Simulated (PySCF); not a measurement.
MdH2: from structure and modes to constants

Level of theory: UPBE0/[Md Stuttgart RSC 1997 with ECP60, H def2-TZVP], scalar-relativistic core potentials, density fitting, no spin–orbit coupling, PySCF.

The doublet minimum has C2v symmetry. Masses (u): Md 258.09843, H 1.00782.

```xyz
3
charge 0 multiplicity 2, angstrom
Md    0.0000    0.0000   -0.0091
H     1.6463    0.0000    1.1653
H    -1.6463    0.0000    1.1653
```

Harmonic wavenumbers (cm⁻¹): 517.4 (a1, ×1), 1308.8 (b2, ×1), 1332.8 (a1, ×1).

Problem. Find the principal moments of inertia and the rotational constants. What kind of rotor is it?

Solution. About the centre of mass I = 2.7584, 5.4632, 8.2216 u Å². With B = 16.8576/I this gives 6.111, 3.086, 2.05 cm⁻¹. The molecule is an asymmetric top with κ = -0.49.

Problem. What is the harmonic zero-point energy?

Solution. Half the sum of all 3 wavenumbers, 3159/2 = 1580 cm⁻¹, which is 18.9 kJ/mol (1 cm⁻¹ = 0.0119627 kJ/mol).

Problem. Find the vibrational entropy and heat capacity at 298.15 K.

Solution. With u = 1.43878 ω/T, each mode gives S = R[u/(eᵘ−1) − ln(1−e⁻ᵘ)] and C = R u² eᵘ/(eᵘ−1)².
```tsv
ω (cm⁻¹)	u	S (J/(mol K))	C (J/(mol K))
517.4	2.497	2.58	5.07
1308.8	6.316	0.11	0.60
1332.8	6.432	0.10	0.56
```
The sums over all modes are S = 2.8 and C = 6.2 J/(mol K); the softest mode gives 92 % of the entropy.

Problem. Give the standard entropy (298.15 K, 1 bar) by its translational, rotational, vibrational and spin parts, and Cp.

Solution. Sackur–Tetrode with M = 260.11 u gives 178.2; rotation with symmetry number 2 gives 62.8; vibration 2.8; spin R ln 2 = 5.8. The total is 249.6 J/(mol K), and Cp = 4 R + 6.2 = 39.5 J/(mol K).

Only a few start shapes were tried, so a lower isomer may exist. Other spin states or occupations of the open shell can lie lower. The pruned grid is coarse for the open f shell: energies are uncertain by about 2 kJ/mol and soft modes are noisy. Spin–orbit coupling, left out here, can matter for elements this heavy.

The PySCF run behind this (3 atoms in its input) took 21 s of wall time on 4 threads (processor not recorded).
